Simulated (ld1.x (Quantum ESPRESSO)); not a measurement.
## PBE PAW dataset for mendelevium, non-relativistic all-electron reference.

```json
{"Element": "mendelevium", "Generator": "ld1.x (Quantum ESPRESSO) 7.5", "Type": "PAW", "Functional": "PBE", "Relativity": "non-relativistic", "Frozen core": "[Xe] 4f14 5d10", "Valence charge": "23", "Reference configuration": "5f13 6s2 6p6 6d0 7s2 7p0", "Partial waves": "6s (bound): rcut 2.00, rcutus 2.15 bohr; 7s (bound): rcut 2.00, rcutus 2.15 bohr; 6p (bound): rcut 2.35, rcutus 2.65 bohr; 7p (bound, empty): rcut 2.35, rcutus 2.65 bohr; 6d (bound, empty): rcut 3.45, rcutus 4.20 bohr; 6d channel at 4.95 Ry: rcut 3.45, rcutus 4.20 bohr; 5f (bound): rcut 0.75, rcutus 0.95 bohr; 5f channel at -0.55 Ry: rcut 0.75, rcutus 0.95 bohr", "Local potential": "all-electron potential smoothed inside 3.10 bohr (lloc = -2)", "Core correction": "Bessel-smoothed model core inside 0.85 bohr", "Augmentation charge": "PSQ, radius 0.80 bohr"}
```

All-electron outer shells of the reference configuration (PBE, non-relativistic, ld1.x):

```json
{"shell": "5p", "level (eV)": "-255.88", "outermost node (bohr)": "0.38", "outermost maximum (bohr)": "0.64"}
{"shell": "5d", "level (eV)": "-145.57", "outermost node (bohr)": "0.37", "outermost maximum (bohr)": "0.67"}
{"shell": "6s", "level (eV)": "-39.82", "outermost node (bohr)": "0.77", "outermost maximum (bohr)": "1.35"}
{"shell": "6p", "level (eV)": "-23.29", "outermost node (bohr)": "0.80", "outermost maximum (bohr)": "1.49"}
{"shell": "5f", "level (eV)": "-14.91", "outermost node (bohr)": "0.36", "outermost maximum (bohr)": "0.78"}
{"shell": "7s", "level (eV)": "-3.36", "outermost node (bohr)": "1.81", "outermost maximum (bohr)": "3.94"}
{"shell": "6d", "level (eV)": "-2.16", "outermost node (bohr)": "0.90", "outermost maximum (bohr)": "2.14"}
{"shell": "7p", "level (eV)": "-1.34", "outermost node (bohr)": "2.11", "outermost maximum (bohr)": "5.00"}
```

Q: Estimate the cutoffs (Ry, on a coarse ladder) from which the occupation-weighted sum of valence levels, in a spherical-Bessel basis at the reference potential, stays within 10 and 1 mRy of its value at 400 Ry.

A: 230 Ry and over 300 Ry.

Q: What does a ghost test show?

A: No extra level below or beside the all-electron valence levels (s, p, d, f tested).

Q: Is the overlap operator S = 1 + Σ q|β⟩⟨β| positive definite (Bessel basis up to 400 Ry)?

A: Yes: its lowest eigenvalue is 0.09 (p channel).

Q: Which valence shell sets the plane-wave cutoff?

A: 5f: its level needs 230 Ry to come within 1 mRy, against 12 Ry for 7s.

Its largest configuration-test error is +52 meV (5f13 6s2 6p6 6d0 7s0 7p0). Test run stopped at test 3 of 7 (negative rho).

The calculation behind this took 2 s of wall time on one thread (processor not recorded).
